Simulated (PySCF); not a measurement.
An equivalent PySCF input for Po (polonium, neutral), [Xe] 4f14 5d10 6s2 6p4, high-spin 3P determinant, with scalar relativity by spin-free X2C-1e:

```python
from pyscf import gto, scf, dft, mp, cc
import basis_set_exchange as bse
mol = gto.M(atom="Po 0 0 0", charge=0, spin=2, symmetry="D2h",
            basis=gto.basis.parse(bse.get_basis("aug-cc-pVQZ-DK3", elements=["Po"], fmt="nwchem")),
            nucmod="G")
mf = dft.UKS(mol, xc="M06").sfx2c1e()
mf.irrep_nelec = {'Ag': (12, 12), 'B1g': (3, 3), 'B2g': (3, 3), 'B3g': (3, 3), 'Au': (1, 1), 'B1u': (7, 6), 'B2u': (7, 7), 'B3u': (7, 6)}
mf.kernel()
```

It reaches the same state as the run whose output follows, with an energy that differs only through the grid. The run itself started from symmetry-adapted Hartree-Fock orbitals and held the occupation by maximum overlap, on a logarithmic radial grid, so the iterations belong to that start.

```
SCF conv_tol = 1e-09
number electrons alpha = 43  beta = 41
XC functionals = M06
    Y. Zhao and D. G. Truhlar.,  Theor. Chem. Acc. 120, 215 (2008)
    Y. Zhao and D. G. Truhlar.,  Theor. Chem. Acc. 120, 215 (2008)
cycle= 1 E= -22195.5186620469  delta_E= -0.00657  |g|= 0.026  |ddm|= 2.14
cycle= 2 E= -22195.5188350645  delta_E= -0.000173  |g|= 0.0123  |ddm|= 0.488
cycle= 3 E= -22195.5188628909  delta_E= -2.78e-05  |g|= 0.00266  |ddm|= 0.134
cycle= 4 E= -22195.5188654014  delta_E= -2.51e-06  |g|= 0.000548  |ddm|= 0.0196
cycle= 5 E= -22195.5188656285  delta_E= -2.27e-07  |g|= 0.000117  |ddm|= 0.0103
cycle= 6 E= -22195.5188656388  delta_E= -1.03e-08  |g|= 1.62e-05  |ddm|= 0.00257
cycle= 7 E= -22195.518865639  delta_E= -2.33e-10  |g|= 2.25e-06  |ddm|= 0.000589
converged SCF energy = -22195.518865639  <S^2> = 2.0015312  2S+1 = 3.0010206
```

Spin-orbit coupling is strong in this species (close to jj coupling), so the high-spin LS determinant is a model state, not a physical level.
